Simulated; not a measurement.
Born–Oppenheimer molecular dynamics of BF₃H₂ (6 atoms, charge 0, multiplicity 1). It starts at the highest image of a converged band, a first-order saddle point between two minima.

Level of theory: RKS PBE-D4/def2-SVP.

```yaml
ensemble: NVE (velocity Verlet)
time_step: 0.5 fs
steps_asked: 200
starting_velocities_drawn_for: 100 K
seed: 4092
```

First frame:

```xyz
6
Properties=species:S:1:pos:R:3
B 0.010 -0.169 0.057
H 0.008 0.197 1.355
F 1.159 0.131 -0.554
F -1.158 0.074 -0.541
F 0.051 -1.729 0.557
H 0.035 -0.905 1.357
```

Q: What does the run give?

A: All steps were run.

- steps done: 200
- time covered: 100 fs
- mean temperature over the second half: 2509 K
- spread of the potential energy over the second half: 37.6 meV per atom
- mean potential energy of the second half above the start: -207.6 meV per atom

The conserved energy stayed within 0.2 meV per atom of its start (net change -0.021 meV per atom), so the integration is sound. The kinetic energy rose, since the run started high on the potential surface and went downhill. It ends in pieces (BF3 + H2), so much of that is their flight and rotation, not heat. A run of 0.1 ps of so small a system gives no equilibrium averages. The orbitals stay closed-shell, which can raise the energy where a bond breaks towards radicals; this wasn't checked here.

Q: What happens to the structure?

A: Between its relaxed ends the band would form B1–F5, H2–H6 and break B1–H2, F5–H6. These pairs go: B1–F5 1.64 → 1.27 Å, H2–H6 1.10 → 0.78 Å, B1–H2 1.35 → 8.63 Å, F5–H6 1.15 → 9.53 Å. In the last frame they stand as after the step (other bonds may differ from the relaxed reactants and products). It ends as BF3 + H2. Pairs count as bonded within 1.25 times the sum of covalent radii (0.12 Å more for H–H). The details hang on the random start.

Q: How do temperature and energy run in time?

A: 
```csv
time (fs),T (K),potential energy less start (eV),conserved less start (meV/atom)
0,100,0.000,0.00
5,64,0.019,0.02
10,138,-0.020,0.03
15,679,-0.299,0.06
20,2136,-1.053,-0.08
25,2862,-1.428,-0.09
30,3080,-1.541,-0.12
35,2508,-1.245,-0.02
40,1888,-0.924,0.05
45,2490,-1.236,-0.07
50,2823,-1.408,0.02
55,3167,-1.587,-0.15
60,2222,-1.097,0.01
65,1849,-0.904,0.06
70,2555,-1.270,-0.12
75,2656,-1.321,0.05
80,3196,-1.602,-0.17
85,2244,-1.108,0.03
90,1930,-0.946,0.02
95,2391,-1.185,-0.05
100,2922,-1.459,-0.02
```

The run took 3 min on 1 thread of Arm Neoverse V2 (shared host), peak memory 0.1 GiB.
